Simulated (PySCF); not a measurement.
## Electron correlation in At⁻ (astatine, charge -1)

Starting occupation: [Rn]. Computed with PySCF 2.14 in x2c-TZVPPall-2c with one added diffuse shell each of s, p, d, f type (12s12p10d4f, 126 functions), with X2C-1e with screened-nucleus spin-orbit coupling, Gaussian nucleus. Frozen: [Xe] 4f14; 18 electrons correlated; the 44 highest virtual spinors left out.

MP2 pair energies summed by pair of shells (mhartree):

| pair | energy | share (%) |
| --- | --- | --- |
| 5d3/2-5d5/2 | -120.25 | 22.8 |
| 5d5/2-5d5/2 | -88.08 | 16.7 |
| 6p3/2-6p3/2 | -43.27 | 8.2 |
| 5d5/2-6p3/2 | -40.17 | 7.6 |
| 6p1/2-6p3/2 | -38.95 | 7.4 |
| 5d3/2-5d3/2 | -38.04 | 7.2 |
| 5d5/2-6s1/2 | -28.06 | 5.3 |
| 5d5/2-6p1/2 | -24.99 | 4.7 |
| 5d3/2-6p3/2 | -23.90 | 4.5 |
| 6p3/2-6s1/2 | -21.20 | 4.0 |
| 5d3/2-6s1/2 | -18.01 | 3.4 |
| 5d3/2-6p1/2 | -16.87 | 3.2 |
| 6p1/2-6s1/2 | -10.96 | 2.1 |
| 6p1/2-6p1/2 | -9.83 | 1.9 |
| 6s1/2-6s1/2 | -5.52 | 1.0 |

Total MP2 correlation energy: -528.10 mhartree.

The virtual space was cut to 108 spinors, which keep -525.88 of the -528.10 mhartree of MP2 correlation.

| level | correlation energy (mhartree) |
| --- | --- |
| CCSD | -487.56 |
| (T) | -11.04 |
| CCSD(T) | -498.60 |

Diagnostics: T1 = 0.0053, largest double amplitude 0.032.

Task: Is a single reference adequate?

Result: Yes: T1 lies below 0.03 and no double amplitude reaches 0.07.

This basis was not built for core-valence correlation, so the inner-shell part is incomplete.

Run times: of two timed runs behind this, the shorter took 1.9 s of wall time and the longer 21 min, on 4 threads of Arm Neoverse V1. The hosts were shared with other jobs. Work shared with other runs, such as the integrals, isn't counted.
